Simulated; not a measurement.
Neutral darmstadtium, configuration [Hg] 5f14 6p5.75 6d9 7s1.25 (fractional occupations, a model configuration). Calculated with a radial shooting solver on a logarithmic mesh with Libxc functionals: scalar-relativistic Kohn-Sham, LDA (Slater exchange, Perdew-Wang correlation), spin-polarised, spherical densities, point nucleus; open shells are filled with parallel spins first (spin-orbit coupling, left out, can overturn this in heavy ions).

Unscreened Slater integrals over Kohn-Sham orbitals (eV). They are taken over the spin-up orbitals.

\begin{tabular}{lr}
integral & value \\ \hline
F0(6d,6d) & 12.937 \\
F2(6d,6d) & 6.7005 \\
F4(6d,6d) & 4.4228 \\
F0(6d,7s) & 10.638 \\
G2(6d,7s) & 3.9155 \\
F0(6d,6p) & 15.297 \\
F2(6d,6p) & 7.1995 \\
G1(6d,6p) & 7.8913 \\
G3(6d,6p) & 4.9440 \\
F0(7s,7s) & 9.4683 \\
F0(7s,6p) & 11.642 \\
G1(7s,6p) & 1.2743 \\
F0(6p,6p) & 19.943 \\
F2(6p,6p) & 10.913 \\
\end{tabular}

Derived for the open shells (J is the average intra-shell exchange parameter used in DFT+U). 6p: J = F2/5 = 2.183 eV. 6d: Racah B = F2/49 - 5 F4/441 = 0.08660 eV, C = 35 F4/441 = 0.3510 eV, C/B = 4.05, F4/F2 = 0.660, J = (F2 + F4)/14 = 0.7945 eV.

The calculation behind this needed 0.4 s (wall time) on one thread (processor not recorded).
